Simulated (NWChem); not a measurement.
System: AlH₂SClF₂; SMILES of its parts S.[F][Al]([F])[Cl]

NWChem printed, in part:

```
             Northwest Computational Chemistry Package (NWChem) 7.3.0
             --------------------------------------------------------

 C1  symmetry detected

                             Geometry "geometry" -> ""
                             -------------------------

 Output coordinates in angstroms (scale by  1.889725989 to convert to a.u.)

  No.       Tag          Charge          X              Y              Z
 ---- ---------------- ---------- -------------- -------------- --------------
    1 Al                  13.0000     0.55413559     0.24723663    -0.00856862
    2 F                    9.0000     1.40654907    -0.06673926    -1.39470471
    3 F                    9.0000     1.32562108    -0.05359582     1.42980554
    4 Cl                  17.0000    -0.89532395     1.78912696    -0.02775076
    5 S                   16.0000    -0.94321866    -1.76073451    -0.07310298
    6 H                    1.0000    -0.02834170    -2.69554140     0.26306879
    7 H                    1.0000    -1.45294670    -1.67892532     1.17382640

 Effective nuclear repulsion energy (a.u.)     354.3726028958

                                 NWChem DFT Module
                                 -----------------

 Summary of "ao basis" -> "ao basis" (spherical)
 ------------------------------------------------------------------------------
       Tag                 Description            Shells   Functions and Types
 ---------------- ------------------------------  ------  ---------------------
 Al                          6-31g*                  8       18   4s3p1d
 F                           6-31g*                  6       14   3s2p1d
 Cl                          6-31g*                  8       18   4s3p1d
 S                           6-31g*                  8       18   4s3p1d
 H                           6-31g*                  2        2   2s

            General Information
            -------------------
          SCF calculation type: DFT
          Wavefunction type:  closed shell.
          No. of atoms     :     7
          No. of electrons :    66
           Alpha electrons :    33
            Beta electrons :    33
          Charge           :     0
          Spin multiplicity:     1
          Use of symmetry is: off; symmetry adaption is: off
          Maximum number of iterations: 150
          AO basis - number of functions:    86
                     number of shells:    40
          Convergence on energy requested:  1.00D-06
          Convergence on density requested:  1.00D-05
          Convergence on gradient requested:  5.00D-04

              XC Information
              --------------
                        Slater Exchange Functional  1.000 local
                      VWN V Correlation Functional  1.000 local

             Grid Information
             ----------------
          Grid used for XC integration:  medium
          Radial quadrature: Mura-Knowles
          Angular quadrature: Lebedev.
          Tag              B.-S. Rad. Rad. Pts. Rad. Cut. Ang. Pts.
          ---              ---------- --------- --------- ---------
          Al                  1.25       88           9.0       590
          F                   0.50       49          10.0       434
          Cl                  1.00       88          11.0       590
          S                   1.00       88          10.0       590
          H                   0.35       45          11.0       434
          Grid pruning is: on
          Number of quadrature shells:   452
          Spatial weights used:  Erf1

      Superposition of Atomic Density Guess
      -------------------------------------

 Sum of atomic energies:       -1298.50604350

      Non-variational initial energy
      ------------------------------

 Total energy =   -1299.150585
 1-e energy   =   -2506.915988
 2-e energy   =     853.392800
 HOMO         =      -0.374167
 LUMO         =       0.000244

     ---------------------------------------------
      Total Density - Mulliken Population Analysis
     ---------------------------------------------

    Atom       Charge   Shell Charges
 -----------   ------   -------------------------------------------------------
    1 Al  13    11.43   2.00  2.00  5.97  0.52  0.56  0.07  0.09  0.21
    2 F    9     9.72   2.00  0.95  3.52  1.02  2.23  0.01
    3 F    9     9.72   2.00  0.95  3.52  1.02  2.22  0.01
    4 Cl  17    17.47   2.00  2.00  5.98  1.38  3.74  0.56  1.80  0.01
    5 S   16    16.25   2.00  2.00  5.98  1.29  2.97  0.55  1.43  0.04
    6 H    1     0.71   0.39  0.32
    7 H    1     0.71   0.39  0.32

   convergence    iter        energy       DeltaE   RMS-Dens  Diis-err
 ---------------- ----- ----------------- --------- --------- ---------
 d= 0,ls=0.0,diis     1  -1296.5270297673 -1.65D+03  2.93D-02  1.69D+00
 d= 0,ls=0.0,diis     2  -1296.0829192336  4.44D-01  1.91D-02  6.79D+00
 d= 0,ls=0.0,diis     3  -1296.6772846901 -5.94D-01  3.84D-03  1.00D-01
 d= 0,ls=0.0,diis     4  -1296.6828642902 -5.58D-03  2.04D-03  2.93D-02
 d= 0,ls=0.0,diis     5  -1296.6871023767 -4.24D-03  3.79D-04  1.60D-03
  Resetting Diis
 d= 0,ls=0.0,diis     6  -1296.6872670343 -1.65D-04  1.40D-04  2.86D-04
 d= 0,ls=0.0,diis     7  -1296.6872905884 -2.36D-05  1.11D-04  2.69D-05
 d= 0,ls=0.0,diis     8  -1296.6872849892  5.60D-06  6.82D-05  8.69D-05
 d= 0,ls=0.0,diis     9  -1296.6872936673 -8.68D-06  1.09D-05  1.64D-06
 d= 0,ls=0.0,diis    10  -1296.6872938483 -1.81D-07  2.66D-06  5.60D-08

         Total DFT energy =    -1296.687293848275
      One electron energy =    -2510.034841577589
           Coulomb energy =      948.150920894648
    Exchange-Corr. energy =      -89.175976061126
 Nuclear repulsion energy =      354.372602895792

 Numeric. integr. density =       65.999996756999

                       DFT Final Molecular Orbital Analysis
                       ------------------------------------

 Vector   31  Occ=2.000000D+00  E=-3.084137D-01
              MO Center= -1.0D-01, -5.3D-01,  1.0D-01, r^2= 4.8D+00
   Bfn.  Coefficient  Atom+Function         Bfn.  Coefficient  Atom+Function
  ----- ------------  ---------------      ----- ------------  ---------------
    71      0.346115  5 S  px                72      0.327694  5 S  py
    36      0.292805  3 F  py                53     -0.259748  4 Cl px
    22      0.235665  2 F  py                40      0.207354  3 F  py
    76      0.204048  5 S  py                75      0.173208  5 S  px
    26      0.165965  2 F  py                73      0.154865  5 S  pz

 Vector   32  Occ=2.000000D+00  E=-2.825705D-01
              MO Center= -8.2D-01,  1.5D+00, -2.8D-02, r^2= 2.0D+00
   Bfn.  Coefficient  Atom+Function         Bfn.  Coefficient  Atom+Function
  ----- ------------  ---------------      ----- ------------  ---------------
    54      0.488310  4 Cl py                53      0.481844  4 Cl px
    58      0.274459  4 Cl py                57      0.270173  4 Cl px
    50     -0.193826  4 Cl py                49     -0.191062  4 Cl px
    72      0.144095  5 S  py                75      0.101109  5 S  px
    71      0.088261  5 S  px                84     -0.077205  6 H  s

 Vector   33  Occ=2.000000D+00  E=-2.777327D-01
              MO Center= -6.7D-01,  1.6D+00, -1.7D-02, r^2= 2.0D+00
   Bfn.  Coefficient  Atom+Function         Bfn.  Coefficient  Atom+Function
  ----- ------------  ---------------      ----- ------------  ---------------
    55      0.684847  4 Cl pz                59      0.376534  4 Cl pz
    51     -0.270821  4 Cl pz                35      0.108308  3 F  px
    21     -0.106107  2 F  px                36     -0.098020  3 F  py
    22      0.083871  2 F  py                39      0.078327  3 F  px
    25     -0.075611  2 F  px                40     -0.073094  3 F  py

 Vector   34  Occ=0.000000D+00  E=-7.343199D-02
              MO Center= -8.7D-01, -1.8D+00,  1.4D-01, r^2= 2.7D+00
   Bfn.  Coefficient  Atom+Function         Bfn.  Coefficient  Atom+Function
  ----- ------------  ---------------      ----- ------------  ---------------
    86     -0.915727  7 H  s                 84      0.899119  6 H  s
    75     -0.649596  5 S  px                76      0.474497  5 S  py
    77      0.419959  5 S  pz                71     -0.367230  5 S  px
    72      0.258612  5 S  py                73      0.239849  5 S  pz
    85     -0.213908  7 H  s                 83      0.211431  6 H  s

 Vector   35  Occ=0.000000D+00  E=-5.008639D-02
              MO Center= -5.9D-01, -1.6D+00,  3.3D-01, r^2= 4.4D+00
   Bfn.  Coefficient  Atom+Function         Bfn.  Coefficient  Atom+Function
  ----- ------------  ---------------      ----- ------------  ---------------
    74      1.171280  5 S  s                 84     -0.975281  6 H  s
    86     -0.923823  7 H  s                 10     -0.837711  1 Al s
    77      0.619580  5 S  pz                70      0.430372  5 S  s
    73      0.343169  5 S  pz                75      0.308719  5 S  px
    12      0.234071  1 Al py                11      0.213714  1 Al px

 Vector   36  Occ=0.000000D+00  E=-2.574081D-02
              MO Center=  2.1D-01, -2.6D-02,  8.5D-02, r^2= 5.2D+00
   Bfn.  Coefficient  Atom+Function         Bfn.  Coefficient  Atom+Function
  ----- ------------  ---------------      ----- ------------  ---------------
    10      0.827610  1 Al s                  6      0.553142  1 Al s
    86     -0.487689  7 H  s                 74      0.448268  5 S  s
    84     -0.447276  6 H  s                 76     -0.406812  5 S  py
    77      0.357760  5 S  pz                56     -0.272486  4 Cl s
    38     -0.241053  3 F  s                 72     -0.238368  5 S  py

     ---------------------------------------------
      Total Density - Mulliken Population Analysis
     ---------------------------------------------

    Atom       Charge   Shell Charges
 -----------   ------   -------------------------------------------------------
    1 Al  13    12.23   2.00  1.99  5.96  0.65  1.05 -0.03  0.23  0.39
    2 F    9     9.37   2.00  0.91  3.30  1.05  2.12  0.01
    3 F    9     9.38   2.00  0.91  3.30  1.04  2.12  0.01
    4 Cl  17    17.25   2.00  2.00  5.97  1.41  3.63  0.52  1.72  0.01
    5 S   16    16.19   2.00  2.00  5.96  1.39  3.13  0.51  1.14  0.06
    6 H    1     0.79   0.47  0.32
    7 H    1     0.79   0.47  0.32

     -------------------------------------------
      Total Density - Lowdin Population Analysis
     -------------------------------------------

    Atom       Charge   Shell Charges
 -----------   ------   -------------------------------------------------------
    1 Al  13    12.81   2.00  1.96  5.88  0.47  1.09  0.20  0.52  0.69
    2 F    9     9.20   1.99  0.91  3.17  0.84  2.28  0.01
    3 F    9     9.21   1.99  0.91  3.17  0.85  2.29  0.01
    4 Cl  17    17.14   2.00  1.99  5.91  1.16  3.35  0.64  2.08  0.01
    5 S   16    15.98   2.00  1.99  5.89  1.11  2.81  0.54  1.57  0.06
    6 H    1     0.82   0.45  0.37
    7 H    1     0.82   0.45  0.37

     Multipole analysis of the density
     ---------------------------------

     L   x y z        total         alpha         beta         nuclear
     -   - - -        -----         -----         ----         -------
     0   0 0 0     -0.000000    -33.000000    -33.000000     66.000000

     1   1 0 0     -0.773383     -0.386692     -0.386692      0.000000
     1   0 1 0     -1.785700     -0.892850     -0.892850      0.000000
     1   0 0 1      0.504513      0.252257      0.252257      0.000000

     2   2 0 0    -37.277571   -139.316565   -139.316565    241.355559
     2   1 1 0      2.661049     -2.514162     -2.514162      7.689372
     2   1 0 1     -1.726736      0.647437      0.647437     -3.021611
     2   0 2 0    -31.019456   -220.783194   -220.783194    410.546933
     2   0 1 1     -2.116744      1.341339      1.341339     -4.799421
     2   0 0 2    -38.259779    -86.002587    -86.002587    133.745395
```

Level: LDA (Slater exchange, VWN5)/6-31G* (spherical d). The geometry was optimised at B3LYP/6-31G* (spherical d).

Q: Write an input that gives this output.

A: Several could match; the one computed here: the input that was run:
```
start job
memory heap 200 mb stack 900 mb global 1100 mb
geometry units angstroms noautoz
  Al     0.604294     0.266181    -0.013159
  F      1.423875     0.089022    -1.442657
  F      1.427962    -0.118641     1.375399
  Cl    -0.892808     1.755272     0.128334
  S     -0.830504    -1.780090    -0.192915
  H      0.123030    -2.706723     0.043727
  H     -1.304638    -1.811989     1.070227
end
basis spherical
  Al library 6-31g*
  F library 6-31g*
  Cl library 6-31g*
  S library 6-31g*
  H library 6-31g*
end
dft
  xc slater vwn_5
  iterations 150
  mulliken
end
task dft energy
```
